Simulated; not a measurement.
Consider the ligand exchange at the Si–O bond: `[SiH3]O[SiH](S)Cl` + `N=C(N)[SeH]` → `N=C(N)[Se][SiH3]` + `O[SiH](S)Cl`.

Gas-phase electronic energies from the program, PBE0-D4/def2-TZVP geometries. CBS: MP2 limit from def2 TZ/QZ plus the TZ coupled-cluster correction, frozen cores. DFT in def2-TZVPP. For Se outer-core shells are correlated without core-valence functions, which leaves a few kJ/mol of doubt a bond. Scalar relativity is left out up to krypton. Each species was taken in one conformer, which may not be the lowest.

```csv
level,ΔE (eV)
ωB97X-V,0.43
HF/def2-TZVPP,0.65
CCSD(T)/def2-TZVPP,0.44
HF/def2-QZVPP,0.68
```

(1) What does CCSD(T)/CBS give? (Best estimate.)

Largest T1 diagnostic among the species: 0.013.

Results:

(1) The program gave: +0.40 eV. The listed levels differ from it by 0.03, 0.25, 0.04, 0.28 eV.

From PBE to PBE0 (25 % exact exchange), in def2-TZVPP and without D4, ΔE moves by +0.05 eV. In def2-TZVPP, CCSD(T) changes the Hartree–Fock value by −0.21 eV (the triples alone add −0.04 eV) and MP2 changes it by −0.24 eV.

CCSD(T)/CBS has its own doubt, a few kJ/mol and more with outer-core shells, so smaller differences from it don't rank the levels.

Wall-clock times of runs on species here (7 to 11 atoms): PBE0-D4/def2-TZVPP single point (4 runs), 4 to 14 s each; CCSD(T)/def2-TZVPP single point (4 runs), 72 s to 7 min each. They ran on 2 to 4 threads of Arm Neoverse V1 or Intel Xeon at 2.5 GHz. The hosts were shared, so the times are rough. The program was a development build.
